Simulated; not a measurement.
The numbers below are computed, except where a source is named.
Dy+, configuration [Kr] 4d10 4f10 5s1.5 5p6 6s1 7s0.5 (fractional occupations, a model configuration).

Level of theory: scalar-relativistic Kohn-Sham, r2SCAN, spin-polarised, spherical densities, finite nucleus; open shells are filled with parallel spins first (spin-orbit coupling, left out, can overturn this in heavy ions); meta-GGA in the generalised Kohn-Sham scheme; Fermi nuclear charge, rms radius 5.2218 fm (a radial shooting solver on a logarithmic mesh with Libxc functionals).

Energy parts (hartree):
total: -12156.3438
kinetic: 13113.4073
electron-nucleus: -29722.1673
Hartree: 4715.6884
exchange-correlation: -263.2721

Orbitals (lengths in bohr, moments of r in powers of bohr; <r^-3> diverges for s and p1/2; r(90%) holds 90 % of the orbital's charge):
orbital  occ.  eigenvalue (hartree)  r(90%)      <r>  <r^-3>
1s up       1             -1974.948  0.0382  0.02112       -
1s down     1             -1974.945  0.0382  0.02112       -
2s up       1             -330.0383   0.139  0.08975       -
2s down     1             -330.0372   0.139  0.08975       -
2p up       3             -292.7700   0.129  0.07946   12810
2p down     3             -292.7682   0.129  0.07946   12810
3s up       1             -74.11225   0.343   0.2342       -
3s down     1             -74.03644   0.343   0.2341       -
3p up       3             -62.61202   0.349   0.2332    2732
3p down     3             -62.53596   0.349   0.2331    2737
3d up       5             -47.81043   0.330   0.2122   364.3
3d down     5             -47.75123   0.330   0.2120   364.9
4s up       1             -15.21524   0.761   0.5304       -
4s down     1             -15.04369   0.761   0.5303       -
4p up       3             -11.41282   0.817   0.5619   606.8
4p down     3             -11.24131   0.817   0.5618   605.9
4d up       5              -6.21316   0.917   0.6104   67.96
4d down     5              -6.03948   0.917   0.6105   67.85
5s up       1              -2.30477    1.86    1.288       -
5s down   0.5              -2.19334    1.89    1.311       -
5p up       3              -1.39339    2.21    1.507   80.89
5p down     3              -1.31377    2.25    1.534   75.28
4f up       7              -0.58547    1.45   0.8396   9.204
4f down     3              -0.42506    1.54   0.8749   8.895
6s up       1              -0.41759    4.99    3.474       -
6s down     0              -0.33107    5.30    3.614       -
6p up       0              -0.26099    6.50    4.401   8.539
7s up     0.5              -0.14516    11.1    8.048       -

The highest occupied level is 7s up at -3.950 eV. The configuration is held as typed, so some empty levels lie below it. The electron density at the nucleus is 7.771e+05 e/bohr^3 (large components only). The spin density at the nucleus is 227.3 e/bohr^3 (1s 1.2, 2s 0.1, 3s -12.9, 4s 3.5, 5s 189.5, 6s 42.2, 7s 3.7).

Time and hardware: the run behind this took 0.31 s of wall time on one thread of Arm Neoverse V2. The host was shared with other jobs.
